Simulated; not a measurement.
Results of a calculation; reference values are marked as such.
The radon ion Rn3+, configuration [Hg] 6p3 (the NIST ground configuration). Level of theory: Dirac Kohn-Sham, PBE, spin-unpolarised, spherical densities, finite nucleus; open shells are shared between the two j in proportion to 2j + 1; Fermi nuclear charge, rms radius 5.6915 fm (a radial shooting solver on a logarithmic mesh with Libxc functionals).

X-ray form factor f0, the Fourier transform of the density (f0(0) = 83):

sin(theta)/lambda (1/angstrom)  f0 (electrons)
0.05                                    82.124
0.1                                     79.707
0.15                                    76.257
0.2                                     72.334
0.25                                    68.354
0.3                                     64.538
0.4                                     57.648
0.5                                     51.709
0.6                                     46.611
0.8                                     38.523
1                                       32.383
1.25                                    26.329
1.5                                     21.702
2                                       16.161

Run time: the run behind this needed 0.16 s (wall time) on one thread (processor not recorded).
